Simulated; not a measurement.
Input (SVWN5/def2-TZVPD):

Input:
```yaml
crystal:
  periodic: [false, false, false]
  atoms:
    - {symbol: Si, position_ang: [-1.16715415, 0.12281588, 0.09724133]}
    - {symbol: P, position_ang: [1.13297119, -0.10870010, -0.15156653]}
    - {symbol: H, position_ang: [-1.67203921, -0.92587735, -0.79830548]}
    - {symbol: H, position_ang: [-1.37508261, 1.51277752, -0.32868322]}
    - {symbol: H, position_ang: [-1.32102149, -0.13675264, 1.54089242]}
    - {symbol: H, position_ang: [1.72453250, -1.36738446, 0.04752699]}
    - {symbol: H, position_ang: [1.98920092, 0.82831611, 0.45068846]}
basis:
  gaussian:
    orbitals: def2-TZVPD
hamiltonian:
  xc: {name: SVWN5}
total_charge: 1
magnetization: {spin_polarized: true, initial_magnetization: 1}
output: {forces: true}
```

Output:

```
Functional definition: SVWN5
integrals: 0.04 GiB planned
805 factors; their error is unknown
mean field: 0.45 GiB planned
mean field evaluation 1: about -17169.8399 eV, gradient 1.7e1 eV
mean field evaluation 2: about -17170.5149 eV, gradient 1.5e1 eV
mean field evaluation 4: about -17171.9626 eV, gradient 7.3e-1 eV
mean field evaluation 8: about -17171.9451 eV, gradient 1.2e-1 eV
mean field evaluation 16: about -17171.9452 eV, gradient 1.8e-5 eV
mean field -17171.94523051 eV, -631.0573476588 hartree, gradient 1.8e-5 eV, S^2 0.752339; 0 other end points of the search recorded, 0 dependent functions left out
the calculation of the forces begins
reference -17171.94526648 eV, -631.0573489805 hartree; 17, 16 occupied and 114, 115 virtual orbitals, 805 factors
Total energy: -17171.94526648 eV, -631.0573489805 hartree
Atom 0 at    -1.167154     0.122816     0.097241 Å, force     0.595521    -0.038244    -0.173068 eV/Å
Atom 1 at     1.132971    -0.108700    -0.151567 Å, force    -0.841022     0.120771    -0.106591 eV/Å
Atom 2 at    -1.672039    -0.925877    -0.798305 Å, force    -0.096037    -0.238712    -0.186809 eV/Å
Atom 3 at    -1.375083     1.512778    -0.328683 Å, force    -0.029527     0.305220    -0.082511 eV/Å
Atom 4 at    -1.321021    -0.136753     1.540892 Å, force     0.008254    -0.071021     0.362400 eV/Å
Atom 5 at     1.724533    -1.367384     0.047527 Å, force     0.148456    -0.312482     0.042745 eV/Å
Atom 6 at     1.989201     0.828316     0.450688 Å, force     0.214356     0.234468     0.143834 eV/Å
Dipole moment:     0.241128    -0.040614     0.061944 e Å
```
